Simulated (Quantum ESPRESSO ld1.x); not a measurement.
ld1.x (Quantum ESPRESSO 7.5) input

```
 &input
    atom='Md',
    iswitch=1,
    rel=1,
    lsd=1,
    dft='PZ',
    config='[Rn] 5f13 7s1',
    verbosity='high',
    prefix='ld1',
    max_out_wfc=37,
    file_charge='ld1.rho',
 /
```

Output:

```
     Program LD1 v.7.5 starts

     --------------------------- All-electron run ----------------------------

     scalar relativistic calculation

     atomic number is101.00
     dft =PZ   lsd =1 sic =0 latt =0  beta=0.20 tr2=1.0E-14
     Exchange-correlation= PZ
                           (   1   1   0   0   0   0   0)
     mesh =2153 r(mesh) =  99.57185 a.u. xmin = -8.00 dx = 0.00800
     1 Ry =  13.60569312 eV, c = 137.03599908

     n l     nl                  e(Ry)          e(Ha)          e(eV)
     1 0     1S 1( 1.00)  -10774.376016512   -5387.188008256-146592.8536724
     2 0     2S 1( 1.00)   -2090.865130930   -1045.432565465 -28447.6693330
     2 1     2P 1( 3.00)   -1668.184143825    -834.092071913 -22696.8015335
     3 0     3S 1( 1.00)    -543.275075890    -271.637537945  -7391.6339639
     3 1     3P 1( 3.00)    -428.583139073    -214.291569537  -5831.1706679
     4 0     4S 1( 1.00)    -145.803523923     -72.901761961  -1983.7580027
     4 1     4P 1( 3.00)    -108.553514256     -54.276757128  -1476.9458024
     3 2     3D 1( 5.00)    -344.175993950    -172.087996975  -4682.7529540
     5 0     5S 1( 1.00)     -34.010306204     -17.005153102   -462.7337892
     5 1     5P 1( 3.00)     -22.001254910     -11.000627455   -299.3423226
     4 2     4D 1( 5.00)     -76.414784942     -38.207392471  -1039.6761140
     6 0     6S 1( 1.00)      -5.113785251      -2.556892626    -69.5765928
     5 2     5D 1( 5.00)     -10.932863286      -5.466431643   -148.7491828
     4 3     4F 1( 7.00)     -44.095141957     -22.047570979   -599.9449697
     6 1     6P 1( 3.00)      -2.403991806      -1.201995903    -32.7079748
     5 3     5F 1( 7.00)      -0.940764193      -0.470382097    -12.7997489
     7 0     7S 1( 1.00)      -0.757402877      -0.378701439    -10.3049911
     1 0     1S 2( 1.00)  -10774.375291420   -5387.187645710-146592.8438070
     2 0     2S 2( 1.00)   -2090.864058460   -1045.432029230 -28447.6547413
     2 1     2P 2( 3.00)   -1668.183122701    -834.091561350 -22696.7876404
     3 0     3S 2( 1.00)    -543.264558526    -271.632279263  -7391.4908679
     3 1     3P 2( 3.00)    -428.572039845    -214.286019923  -5831.0196552
     4 0     4S 2( 1.00)    -145.795514934     -72.897757467  -1983.6490349
     4 1     4P 2( 3.00)    -108.546011054     -54.273005527  -1476.8437161
     3 2     3D 2( 5.00)    -344.166817611    -172.083408806  -4682.6281035
     5 0     5S 2( 1.00)     -33.979277156     -16.989638578   -462.3116175
     5 1     5P 2( 3.00)     -21.963402120     -10.981701060   -298.8273092
     4 2     4D 2( 5.00)     -76.406526921     -38.203263460  -1039.5637579
     6 0     6S 2( 1.00)      -5.076541483      -2.538270742    -69.0698655
     5 2     5D 2( 5.00)     -10.890479162      -5.445239581   -148.1725174
     4 3     4F 2( 7.00)     -44.083972146     -22.041986073   -599.7929967
     6 1     6P 2( 3.00)      -2.371068806      -1.185534403    -32.2600345
     5 3     5F 2( 6.00)      -0.898820472      -0.449410236    -12.2290755
     7 0     7S 2( 0.00)      -0.700301770      -0.350150885     -9.5280910

     final scf error:  6.2E-15 reached in  36 iterations

     Etot =  -71273.151692 Ry,  -35636.575846 Ha, -969720.629835 eV
     Total magnetization:    2.00 Bohr mag.

     Ekin =   88108.858228 Ry,   44054.429114 Ha, 1198782.086466 eV
     Encl = -184414.053940 Ry,  -92207.026970 Ha,-2509081.025472 eV
     Eh   =   26120.871763 Ry,   13060.435881 Ha,  355392.565307 eV
     Exc  =   -1088.827743 Ry,    -544.413871 Ha,  -14814.256135 eV

     normalization and overlap integrals

     s(1S/1S) =  1.000000  <r> =   0.0118  <r2> =    0.0002  r(max) =   0.0067
     s(1S/2S) = -0.069055
     s(1S/3S) = -0.029885
     s(1S/4S) = -0.015377
     s(1S/5S) = -0.008058
     s(1S/6S) = -0.003578
     s(1S/7S) = -0.001125
     s(2S/2S) =  1.000000  <r> =   0.0494  <r2> =    0.0029  r(max) =   0.0415
     s(2S/3S) = -0.020113
     s(2S/4S) = -0.009824
     s(2S/5S) = -0.005082
     s(2S/6S) = -0.002249
     s(2S/7S) = -0.000707
     s(2P/2P) =  1.000000  <r> =   0.0475  <r2> =    0.0028  r(max) =   0.0365
     s(2P/3P) = -0.014614
     s(2P/4P) = -0.006835
     s(2P/5P) = -0.003397
     s(2P/6P) = -0.001276
     s(3S/3S) =  1.000000  <r> =   0.1279  <r2> =    0.0188  r(max) =   0.1182
     s(3S/4S) = -0.007376
     s(3S/5S) = -0.003653
     s(3S/6S) = -0.001601
     s(3S/7S) = -0.000502
     s(3P/3P) =  1.000000  <r> =   0.1347  <r2> =    0.0211  r(max) =   0.1240
     s(3P/4P) = -0.005903
     s(3P/5P) = -0.002808
     s(3P/6P) = -0.001046
     s(4S/4S) =  1.000000  <r> =   0.2745  <r2> =    0.0850  r(max) =   0.2631
     s(4S/5S) = -0.002733
     s(4S/6S) = -0.001162
     s(4S/7S) = -0.000363
     s(4P/4P) =  1.000000  <r> =   0.3005  <r2> =    0.1025  r(max) =   0.2850
     s(4P/5P) = -0.002159
     s(4P/6P) = -0.000783
     s(3D/3D) =  1.000000  <r> =   0.1231  <r2> =    0.0177  r(max) =   0.1016
     s(3D/4D) = -0.004331
     s(3D/5D) = -0.001844
     s(5S/5S) =  1.000000  <r> =   0.5548  <r2> =    0.3442  r(max) =   0.5320
     s(5S/6S) = -0.000811
     s(5S/7S) = -0.000250
     s(5P/5P) =  1.000000  <r> =   0.6319  <r2> =    0.4483  r(max) =   0.5998
     s(5P/6P) = -0.000537
     s(4D/4D) =  1.000000  <r> =   0.3104  <r2> =    0.1107  r(max) =   0.2873
     s(4D/5D) = -0.001598
     s(6S/6S) =  1.000000  <r> =   1.2255  <r2> =    1.6810  r(max) =   1.1106
     s(6S/7S) = -0.000138
     s(5D/5D) =  1.000000  <r> =   0.7294  <r2> =    0.6045  r(max) =   0.6656
     s(4F/4F) =  1.000000  <r> =   0.2996  <r2> =    0.1041  r(max) =   0.2448
     s(4F/5F) = -0.000851
     s(6P/6P) =  1.000000  <r> =   1.5840  <r2> =    2.8400  r(max) =   1.3674
     s(5F/5F) =  1.000000  <r> =   1.0854  <r2> =    1.4715  r(max) =   0.8064
     s(7S/7S) =  1.000000  <r> =   3.3902  <r2> =   12.8927  r(max) =   2.9473
     s(1S/1S) =  1.000000  <r> =   0.0118  <r2> =    0.0002  r(max) =   0.0067
     s(1S/2S) = -0.069055
     s(1S/3S) = -0.029886
     s(1S/4S) = -0.015377
     s(1S/5S) = -0.008061
     s(1S/6S) = -0.003573
     s(1S/7S) = -0.001128
     s(2S/2S) =  1.000000  <r> =   0.0494  <r2> =    0.0029  r(max) =   0.0415
     s(2S/3S) = -0.020113
     s(2S/4S) = -0.009824
     s(2S/5S) = -0.005084
     s(2S/6S) = -0.002246
     s(2S/7S) = -0.000709
     s(2P/2P) =  1.000000  <r> =   0.0475  <r2> =    0.0028  r(max) =   0.0365
     s(2P/3P) = -0.014615
     s(2P/4P) = -0.006835
     s(2P/5P) = -0.003399
     s(2P/6P) = -0.001276
     s(3S/3S) =  1.000000  <r> =   0.1279  <r2> =    0.0188  r(max) =   0.1182
     s(3S/4S) = -0.007376
     s(3S/5S) = -0.003654
     s(3S/6S) = -0.001599
     s(3S/7S) = -0.000504
     s(3P/3P) =  1.000000  <r> =   0.1347  <r2> =    0.0211  r(max) =   0.1240
     s(3P/4P) = -0.005903
     s(3P/5P) = -0.002809
     s(3P/6P) = -0.001046
     s(4S/4S) =  1.000000  <r> =   0.2745  <r2> =    0.0850  r(max) =   0.2631
     s(4S/5S) = -0.002734
     s(4S/6S) = -0.001161
     s(4S/7S) = -0.000364
     s(4P/4P) =  1.000000  <r> =   0.3005  <r2> =    0.1025  r(max) =   0.2850
     s(4P/5P) = -0.002160
     s(4P/6P) = -0.000783
     s(3D/3D) =  1.000000  <r> =   0.1231  <r2> =    0.0177  r(max) =   0.1016
     s(3D/4D) = -0.004331
     s(3D/5D) = -0.001845
     s(5S/5S) =  1.000000  <r> =   0.5547  <r2> =    0.3440  r(max) =   0.5320
     s(5S/6S) = -0.000810
     s(5S/7S) = -0.000251
     s(5P/5P) =  1.000000  <r> =   0.6317  <r2> =    0.4481  r(max) =   0.5998
     s(5P/6P) = -0.000537
     s(4D/4D) =  1.000000  <r> =   0.3104  <r2> =    0.1107  r(max) =   0.2873
     s(4D/5D) = -0.001599
     s(6S/6S) =  1.000000  <r> =   1.2263  <r2> =    1.6829  r(max) =   1.1195
     s(6S/7S) = -0.000138
     s(5D/5D) =  1.000000  <r> =   0.7293  <r2> =    0.6043  r(max) =   0.6656
     s(4F/4F) =  1.000000  <r> =   0.2996  <r2> =    0.1041  r(max) =   0.2448
     s(4F/5F) = -0.000851
     s(6P/6P) =  1.000000  <r> =   1.5819  <r2> =    2.8302  r(max) =   1.3783
     s(5F/5F) =  1.000000  <r> =   1.0856  <r2> =    1.4702  r(max) =   0.8064
     s(7S/7S) =  1.000000  <r> =   3.4128  <r2> =   13.1224  r(max) =   2.9473

     ------------------------ End of All-electron run ------------------------
```

Run on one thread of a shared host, so times are rough (Intel(R) Xeon(R) Processor @ 2.60GHz): 1.1 s of CPU time, 1.9 s wall, 36 iterations on 2153 mesh points.
